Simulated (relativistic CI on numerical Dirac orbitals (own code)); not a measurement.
## Fl LXXVIII: q coefficients and field-shift factors

Method of calculation: Dirac-Coulomb-Breit CI, separate exchange-only KLI orbitals for each configuration, derivatives by finite differences, unscaled Slater integrals, QED left out (own radial code, finite nucleus).

CI space (outside the closed core [Ar] 3d10): 4s²4p⁶4d, 4s²4p⁶4f, 4s²4p⁵4d², 4s²4p⁴4d³, 4s²4p⁵4d4f, 4s4p⁶4d², 4s²4p⁵4f², 4s4p⁶4d4f. Levels of other configurations are missing.

With x = (α/α₀)² − 1 an excitation energy changes as ω = ω₀ + qx; K = 2q/ω₀ is the relative enhancement. Terms are leading LS components, so labels can repeat. The field-shift factor is F = δν/δ⟨r²⟩ for the transition from the lowest level.

Lowest level 4s²4p⁶4d ²D3/2.

```tsv
Level	ω₀ (cm⁻¹)	q (cm⁻¹)	F (GHz/fm²)
4s²4p⁶4d ²D5/2	1442243	1.522e+06	491
4s²4p⁵4d² ⁴D°3/2	2543922	239100	613
4s²4p⁵4d² ⁴D°1/2	2585482	259600	629
4s²4p⁵4d² ⁴F°5/2	2603104	244100	613
4s²4p⁵4d² ²G°7/2	2613010	235500	599
4s²4p⁵4d² ²P°3/2	2748785	253700	626
4s²4p⁵4d² ⁴D°5/2	3935984	1.752e+06	1110
4s²4p⁵4d² ⁴G°9/2	3979281	1.751e+06	1090
4s²4p⁵4d² ⁴F°7/2	3997793	1.758e+06	1110
4s²4p⁵4d² ⁴D°3/2	4031090	1.762e+06	1120
4s²4p⁵4d² ⁴P°5/2	4034492	1.759e+06	1110
4s²4p⁵4d² ²H°11/2	4046534	1.749e+06	1090
4s²4p⁵4d² ²G°7/2	4055878	1.752e+06	1110
```

At this charge energies of transitions that change n are usually good to better than 1 %, and those within a shell (Δn = 0) to a few per cent.

Task: Which transition from the lowest level has the largest |K|?

Result: 4s²4p⁶4d ²D5/2 at 1442243 cm⁻¹, K = 2.11.
